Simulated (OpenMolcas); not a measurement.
**C2H7AlO (SMILES [CH3][Al]([CH3])[OH]): the vertical ionisation energy from total energies**

C2H7AlO: 11 atoms, total charge 0, spin state singlet. SMILES: `[CH3][Al]([CH3])[OH]`. The coordinates come from a PBE0-D4/def2-TZVP relaxation.

Both states at this one shape; open shells run unrestricted unless said. 1 Eh = 27.2114 eV.

| level | program | singlet C2H7AlO (Eh) | doublet C2H7AlO+ (Eh) | HOMO of the first (eV) |
| --- | --- | --- | --- | --- |
| BLYP/cc-pVDZ | OpenMolcas | -398.066315 | -397.731521 | -6.01 |
| B3LYP/6-31G* (spherical functions) | OpenMolcas | -398.143160 | -397.793707 | -7.14 |

Task: Work out the vertical ionisation energy at each level.

Result: 
1. BLYP/cc-pVDZ: -397.731521 − (-398.066315) = 0.334794 Eh = 9.11 eV; −ε(HOMO) = 6.01 eV.
2. B3LYP/6-31G* (spherical functions): -397.793707 − (-398.143160) = 0.349453 Eh = 9.51 eV; −ε(HOMO) = 7.14 eV.

No measured value is set beside it here; the levels span 9.11 to 9.51 eV. In semi-local functionals −ε(HOMO) lies far under the ionisation energy, a result of self-interaction.

Run times: 4 timed runs behind this (inputs of 11 atoms) needed 29 to 61 s of wall time each, on one thread of AMD EPYC 7R43 (Zen 3) or AMD EPYC 9R45 (Zen 5). Launch command of the longest: `pymolcas run.input > run.log`. The hosts were shared, so the times are rough.
